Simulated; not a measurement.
Results of a calculation; reference values are marked as such.
S3+, configuration [Ne] 3p3 (not the ground configuration). Level of theory: scalar-relativistic Kohn-Sham, Wu-Cohen GGA, spin-polarised, spherical densities, point nucleus; open shells are filled with parallel spins first (a radial shooting solver on a logarithmic mesh with Libxc functionals).

Unscreened Slater integrals over Kohn-Sham orbitals (hartree). They are taken over the spin-up orbitals.

integral      value
F0(3p,3p)   0.55246
F2(3p,3p)   0.28401
F0(3p,2p)   0.74442
F2(3p,2p)   0.13933
G0(3p,2p)  0.058066
G2(3p,2p)  0.058126
F0(3p,2s)   0.73458
G1(3p,2s)  0.044788
F0(3p,1s)   0.82322
G1(3p,1s)  0.045147
F0(2p,2p)    2.0804
F2(2p,2p)   0.96213
F0(2p,2s)    1.9679
G1(2p,2s)    1.1653
F0(2p,1s)    2.9111
G1(2p,1s)   0.42022
F0(2s,2s)    1.8938
F0(2s,1s)    2.6748
G0(2s,1s)   0.22237
F0(1s,1s)    9.7086

Derived for the open shells (J is the average intra-shell exchange parameter used in DFT+U). 3p: J = F2/5 = 0.05680 hartree.

Time and hardware: the run behind this took 0.1 s of wall time on one thread (processor not recorded).
